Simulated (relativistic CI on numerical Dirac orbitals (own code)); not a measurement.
# Fm LI: sensitivity of the levels to the model

Base calculation: Dirac-Coulomb-Breit CI, orbitals from a KLI potential per configuration, model QED (radiative potential, 1s self-energy scaled to tabulated hydrogen-like ionisation energies), unscaled Slater integrals.

Configuration list (outside the closed core [Ar] 3d10): 4s2 4p6 4d10 4f4, 4s2 4p6 4d10 4f3 5s, 4s2 4p5 4d10 4f5, 4s2 4p6 4d10 4f2 5s2, 4s 4p6 4d10 4f5, 4s2 4p6 4d10 4f2 5s 5p, 4s2 4p6 4d10 4f3 5d, 4s2 4p6 4d9 4f3 5s2, 4s2 4p6 4d10 4f2 5p2, 4s2 4p6 4d10 4f3 6s. Levels of other configurations are missing.

Variants: (1) P86 correlation estimate; (2) QED terms removed; (3) one mean potential for all configurations. Shifts of the energy above 4s2 4p6 4d10 4f4 5I_4, in cm⁻¹, for the lowest level and the first level of each name with at least 55 % of one term (blank where a level changes its place among those of its configuration and J or its character, or is not in the variant):

| Level | Base | Δ(1) | Δ(2) | Δ(3) |
| --- | --- | --- | --- | --- |
| 4s2 4p6 4d10 4f4 5I_4 | 0 | 0 | 0 | 0 |
| 4s2 4p6 4d10 4f4 5I_5 | 151748 | 0 | -607 | -282 |
| 4s2 4p6 4d10 4f4 3P_0 | 167387 | +1 | +1 | +271 |
| 4s2 4p6 4d10 4f4 5F_1 | 195715 | 0 | -588 | -192 |
| 4s2 4p6 4d10 4f4 5D_1 | 308997 | +1 | -605 | -28 |
| 4s2 4p6 4d10 4f4 5F_2 | 387416 | 0 | -1183 | -399 |
| 4s2 4p6 4d10 4f4 3P_1 | 400178 | 0 | -1196 | -391 |
| 4s2 4p6 4d10 4f4 3M_9 | 404944 | 0 | -1200 | -410 |
| 4s2 4p6 4d10 4f4 3L_8 | 408615 | 0 | -1212 | -410 |
| 4s2 4p6 4d10 4f4 5D_0 | 506766 | +2 | -1197 | -222 |
| 4s2 4p6 4d10 4f4 3K_7 | 508941 | +1 | -1230 | -267 |

At this charge energies of transitions that change n are usually good to better than 1 %, and those within a shell (Δn = 0) to a few per cent.

Ionisation energy from the two ground configurations alone: base 2728.16 eV; P86 correlation estimate 2730.42 eV. The NIST ASD value (theoretical) is 2680 eV.

LS names give the leading component of a level, which can be under half, so a name can repeat, a term be missing and a line seem to break the LS rules.

Time and hardware: 4 timed runs behind this took 1.2 to 1.5 s of wall time each, on one thread (processor not recorded).
